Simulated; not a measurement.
Reactions of C$_{2}$H$_{9}$BSi$_{2}$ (`[SiH3][SiH]1CBC1`).

Gas-phase electronic energies from the program, PBE0-D4/def2-TZVP geometries. CCSD(T)/CBS adds triple-zeta CCSD(T) − MP2 to the extrapolated MP2 energy (def2 sets, frozen cores). This one scheme is used for every species, atoms too. Functionals use def2-TZVPP. Open shells (•) are unrestricted, without spin–orbit coupling. Spin–orbit coupling would lower the free atoms: a little for B, C, Si. Bonds to Se are less sure, by a few kJ/mol each and by 10 to 20 or more in all where they break to atoms, as the def2 sets lack core-valence functions. Scalar relativity is left out up to krypton. Each species was taken in one conformer, which may not be the lowest.

| reaction | ωB97M-V (eV) | ωB97X-V (eV) |
| --- | --- | --- |
| `[SiH3][SiH]1CBC1` → B• + 2 C• + 9 H• + 2 Si• | 51.47 | 51.59 |
| `[SiH3][SiH]1CBC1` → `C=CB[SiH2][SiH3]` | 1.14 | 1.09 |
| `[SiH3][SiH]1CBC1` + `CSBCl` → `CSB[SiH3]` + `Cl[SiH]1CBC1` | -0.12 | -0.10 |
| `[SiH3][SiH]1CBC1` → `CB1[SiH2]C[SiH2]1` | 0.53 | 0.49 |
| `[SiH3][SiH]1CBC1` + `NCCO` → `OCCN[SiH3]` + `B1C[SiH2]C1` | -0.48 | -0.43 |
| `[SiH3][SiH]1CBC1` + H₂ → `B1C[SiH2]C1` + SiH₄ | -0.23 | -0.21 |
| `[SiH3][SiH]1CBC1` + `N[SiH](Cl)CCl` → `N[SiH]([SiH3])CCl` + `Cl[SiH]1CBC1` | 0.22 | 0.20 |
| `[SiH3][SiH]1CBC1` + `C=C(F)BCl` → `Cl[SiH]1CBC1` + `C=C(F)B[SiH3]` | 0.12 | 0.12 |
| `[SiH3][SiH]1CBC1` + `B[Se][SiH2]Cl` → `B[Se][SiH2][SiH3]` + `Cl[SiH]1CBC1` | -0.09 | -0.10 |
| `[SiH3][SiH]1CBC1` → `BC1C[SiH2][SiH2]1` | 0.82 | 0.81 |

Task: Give the CCSD(T)/CBS values in the same order. (An estimate is asked.)

Result: Computed: 51.20, 1.04, -0.09, 0.51, -0.42, -0.16, 0.24, 0.15, -0.07, 0.82 eV.

Largest T1 diagnostic: 0.015, for `CSB[SiH3]`.

Wall times of runs on species here (2 to 14 atoms): PBE0-D4/def2-TZVPP single point (18 runs), 0.05 to 7.5 s each; B97M-V/def2-TZVPP single point (11 runs), 0.15 to 18 s each; PBE0-D4/def2-TZVP relaxation (18 runs), 0.15 s to 1.9 min each; PBE0-D4/def2-TZVP vibrational analysis (11 runs), 0.15 s to 4.9 min each. They ran on 2 to 4 threads of various AMD EPYC, Arm Neoverse and Intel Xeon processors (where recorded). Some hosts were shared, and the program was a development build.
